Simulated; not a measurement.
Values are calculated unless marked as measured or tabulated.
Exchange energies: the exact (Fock) value of the Kohn-Sham orbitals and density-functional approximations, as 100 (|E| - |E exact|)/|E exact|, negative where the magnitude is too small. Species: Cn [Rn] 5f14 6d10 7s2; In3+ [Kr] 4d10; Hg+ [Xe] 4f14 5d10 6s1. Code: a radial shooting solver on a logarithmic mesh with Libxc functionals. Model: non-relativistic Kohn-Sham, r2SCAN, spin-polarised, spherical densities, point nucleus; meta-GGA in the generalised Kohn-Sham scheme. Every spin shell is full or empty, so the densities are truly spherical. Functionals are evaluated on that one density, not self-consistently.

functional,Cn,In3+,Hg+
exact (hartree),-595.326,-153.222,-345.013
LDA,-3.29,-4.96,-3.80
PBEsol,-1.60,-2.34,-1.79
revPBE,-0.30,-0.33,-0.25
PW91,0.00,-0.07,+0.05
PW86,-0.53,-0.24,-0.38
WC,-0.57,-0.93,-0.62
AM05,-3.15,-4.60,-3.60
SOGGA,-1.61,-2.35,-1.80
B86b,-0.06,-0.06,+0.01
G96,+0.44,+0.30,+0.47
EV93,-0.62,-0.31,-0.50
revTPSS,-0.90,-0.95,-0.89
SCAN,-0.06,+0.15,+0.06
MVS,+0.01,+0.07,+0.09

Time and hardware: 3 timed runs behind this took 0.17 to 0.33 s of wall time each, on one thread of Arm Neoverse V2. The hosts were shared with other jobs, which can slow a run.
